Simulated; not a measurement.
The uranium ion U2+, configuration [Rn] 5f(up 2, down 2) (spins set by hand, not the high-spin state).

Calculated with a radial shooting solver on a logarithmic mesh with Libxc functionals: scalar-relativistic Kohn-Sham, PBE, spin-polarised, spherical densities, point nucleus.

Energy parts (eV):
| part | energy |
|---|---|
| total | -761331.59 |
| kinetic | 896631.62 |
| electron-nucleus | -1927621.24 |
| Hartree | 282495.62 |
| exchange-correlation | -12837.59 |

Orbitals (lengths in bohr, moments of r in powers of bohr; <r^-3> diverges for s and p1/2):
| orbital | occ. | eigenvalue (eV) | <r^4> | <r^-3> | <1/r> | <r^2> |
|---|---|---|---|---|---|---|
| 1s | 2 | -116120.1 | 1.951e-07 | - | 123.1 | 0.0002612 |
| 2s | 2 | -21718.45 | 0.00002674 | - | 28.98 | 0.003904 |
| 2p | 6 | -18031.46 | 0.00002441 | 47540 | 24.15 | 0.003496 |
| 3s | 2 | -5489.820 | 0.0009437 | - | 10.68 | 0.02501 |
| 3p | 6 | -4466.904 | 0.001128 | 11530 | 9.319 | 0.02685 |
| 3d | 10 | -3582.898 | 0.0008713 | 1281 | 8.647 | 0.02236 |
| 4s | 2 | -1405.463 | 0.01909 | - | 4.656 | 0.1156 |
| 4p | 6 | -1071.529 | 0.02658 | 3030 | 4.092 | 0.1350 |
| 4d | 10 | -736.4942 | 0.03345 | 306.6 | 3.697 | 0.1474 |
| 4f | 14 | -381.3459 | 0.03874 | 68.43 | 3.353 | 0.1473 |
| 5s | 2 | -318.9167 | 0.3467 | - | 2.096 | 0.4973 |
| 5p | 6 | -215.9321 | 0.5755 | 713.7 | 1.806 | 0.6345 |
| 5d | 10 | -107.9124 | 1.209 | 58.43 | 1.493 | 0.8918 |
| 5f | 4 | -13.3693 | 21.01 | 5.046 | 0.8816 | 2.988 |
| 6s | 2 | -58.1148 | 8.715 | - | 0.8855 | 2.462 |
| 6p | 6 | -34.0684 | 21.45 | 110.0 | 0.7000 | 3.794 |

The highest occupied level is 5f at -13.369 eV. The density falls to 0.001 e/bohr^3 at r = 3.85 bohr.

Timing: the calculation behind this took 0.36 s on one thread (processor not recorded).
